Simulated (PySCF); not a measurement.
Tl, doublet (core potentials on Tl). Base run: PySCF with R2SCAN/def2-SVP.

Input for PySCF:
```python
from pyscf import gto, scf, dft

mol = gto.Mole()
mol.atom = '''
    Tl    0.00000000    0.00000000    0.00000000
'''
mol.basis = 'def2-svp'
mol.ecp = {'Tl': 'def2-svp'}
mol.spin = 1
mol.verbose = 4
mol.build()

mf = dft.UKS(mol)
mf.xc = 'r2scan'
mf.kernel()
```

Each row names what was changed in the base input (with any setting that the change needs).

| change | ΔE vs base (kcal/mol) | <S^2> | SCF cycles | outcome |
|---|---|---|---|---|
| base | 0.000 | 0.754 | 9 | converged |
| charge = -1; multiplicity = 1 | - | - | 50 | not converged |
| charge = 1; multiplicity = 1 | 126.4 | 0.000 | 7 | converged |
| charge = 1; multiplicity = 3 | 291.2 | 2.003 | 13 | converged |
| reference = restricted open-shell | 0.67 | 0.750 | 32 | converged |
| charge = 0; multiplicity = 4 | 135.8 | 3.755 | 16 | converged |
| charge = 0; multiplicity = 6; reference = restricted open-shell | - | - | 50 | not converged |
| charge = 0; multiplicity = 6 | 468.0 | 8.754 | 18 | converged |
| charge = 2; multiplicity = 2; reference = restricted open-shell | 595.6 | 0.750 | 6 | converged |
| charge = 2; multiplicity = 2 | 595.3 | 0.751 | 6 | converged |

Open shells are given as the SCF converged; they aren't shown to be the lowest states, and a large step between rows can be another state.

All states are at the same geometry, so the differences are vertical. Another spin state of an ion may lie lower. Anions depend strongly on diffuse functions, and one that lies above the neutral species isn't bound at this level. A row whose <S^2> is well above S(S+1) is a mixture of spin states.
